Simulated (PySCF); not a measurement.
Assignment exercise: C6H5NO

Mapped SMILES: `[CH3:1][C:2](=[O:3])[C:4]#[C:5][CH2:6][C:7]#[N:8]` (H(Xn): hydrogen on atom n).

Equivalent nuclei averaged, single conformer, in vacuum, relativity neglected. GIAO PBE0/pcSseg-1 shieldings; GFN2-xTB geometry; PySCF 2.14.

Referencing at the same level of theory: 13C (σ = 186.93 ppm), 1H (σ = 31.72 ppm) vs TMS.

Question: Assign these signals to the numbered atoms. 13C{1H} NMR (computed): δ 187.3, 117.8, 88.0, 86.8, 36.3, 9.4.

Answer: 
```tsv
δ (ppm)	atoms	environment	reason
187.3	C2	carbonyl carbon of an ynone	–
117.8	C7	nitrile carbon	C≡N carbons fall here, among the sp2 signals but without a proton
88.0	C4	alkyne carbon	sp carbons lie upfield of alkene carbons because the cylindrical π system leaves one tensor component strongly shielded
86.8	C5	alkyne carbon	–
36.3	C1	methyl carbon α to a carbonyl	the adjacent C=O deshields it moderately
9.4	C6	sp3 CH2 α to a nitrile	a saturated carbon with 2 carbon neighbours and no heteroatom attached
```

C4 and C5 lie closer than the usual error of such a calculation, so a measured spectrum could show them in the other order.

Question: Assign these signals to the numbered atoms. 1H NMR (400 MHz, computed): δ 3.41 (s, 2H), 2.44 (s, 3H).

Answer: 
```tsv
δ (ppm)	atoms	environment	reason
3.41	H(C6)	hydrogen on an sp3 CH2 α to a nitrile	–
2.44	H(C1)	hydrogen on a methyl carbon α to a carbonyl	α to C=O
```

Shifts are as computed. Against solution values, carbons near 30 ppm lie about +3 ppm off and those near 130 ppm about +5 ppm. Of 1211 compounds with measured shifts, 218 miss one by over three times the rms of a fit or turn the order of signals round; such compounds aren't used in these exercises. No couplings were computed; multiplicities are counted from neighbouring protons, with m where these are inequivalent, close in shift, in a saturated or five-membered ring or joined by F or P, and br s for small geminal =CH2 splittings.

Timing: the PBE0/pcSseg-1 NMR shielding run behind this (13 atoms in its input) took 12 s of wall time on one thread of AMD EPYC 9R45, with a peak memory of 0.73 GiB. The host was shared, so the time is rough.
